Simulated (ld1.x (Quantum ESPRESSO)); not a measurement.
## Plane-wave convergence, PAW potential for B

B (Z = 5), PAW, made with ld1.x (Quantum ESPRESSO) 7.5 (PBEsol, non-relativistic). Core [He], reference 2s2 2p1. Waves: 2s (bound): rcut 1.00, rcutus 1.35 bohr; 2s channel at 2.55 Ry: rcut 1.00, rcutus 1.35 bohr; 2p (bound): rcut 3.20, rcutus 3.95 bohr; 2p channel at 0.55 Ry: rcut 3.20, rcutus 3.95 bohr; 3d channel at 0.2 Ry: rcut 2.60, rcutus 3.30 bohr; 3d channel at 1.8 Ry: rcut 2.60, rcutus 3.30 bohr. Local part: all-electron potential smoothed inside 2.05 bohr (lloc = -1). Core correction: Bessel-smoothed model core, default radius (core density twice the valence density). Augmentation charge: BESSEL, radius 0.90 bohr.

The pseudo-atom Hamiltonian at the reference potential is diagonalised in spherical Bessel functions j_l(qr) that vanish at 20 bohr, with q² up to the cutoff. All-electron valence levels (Ry): 2s -0.6877, 2p -0.2615.

Question: How do the lowest levels (Ry) of each channel move with the cutoff, and are there ghosts?

Answer:

| cutoff (Ry) | s #1 | s #2 | s #3 | p #1 | p #2 | d #1 | f #1 | f #2 | Σ f·Δε (mRy) |
| --- | --- | --- | --- | --- | --- | --- | --- | --- | --- |
| 8 | -2.1787 | -0.3662 | 0.0069 | -0.2614 | 0.0306 | 0.0670 | 0.1132 | 0.2454 | 643.0 |
| 10 | -12.4405 | -0.6330 | -0.0057 | -0.2614 | 0.0306 | 0.0670 | 0.1132 | 0.2454 | 109.4 |
| 12 | -39.7905 | -0.6718 | -0.0076 | -0.2614 | 0.0306 | 0.0670 | 0.1132 | 0.2454 | 31.9 |
| 15 | -94.8020 | -0.6828 | -0.0082 | -0.2615 | 0.0306 | 0.0670 | 0.1132 | 0.2454 | 9.9 |
| 18 | -216.3958 | -0.6870 | -0.0085 | -0.2615 | 0.0306 | 0.0670 | 0.1132 | 0.2454 | 1.5 |
| 21 | -280.9965 | -0.6875 | -0.0085 | -0.2615 | 0.0306 | 0.0670 | 0.1132 | 0.2454 | 0.4 |
| 25 | -315.0298 | -0.6876 | -0.0085 | -0.2615 | 0.0306 | 0.0670 | 0.1132 | 0.2454 | 0.2 |
| 30 | -330.8562 | -0.6876 | -0.0085 | -0.2615 | 0.0306 | 0.0670 | 0.1132 | 0.2454 | 0.2 |
| 400 | -335.7007 | -0.6877 | -0.0085 | -0.2615 | 0.0306 | 0.0670 | 0.1132 | 0.2454 | 0.0 |

Result: ghost state, extra bound levels that the all-electron valence spectrum of the same l lacks: s at -4567.4 eV (a true bound ghost makes a file unfit for plane-wave use); 10 mRy is reached at 15 Ry and 1 mRy at 21 Ry.

Test run stopped at test 1 of 7 (negative rho).

Timing: the calculation behind this took 0.69 s of wall time on one thread (processor not recorded).
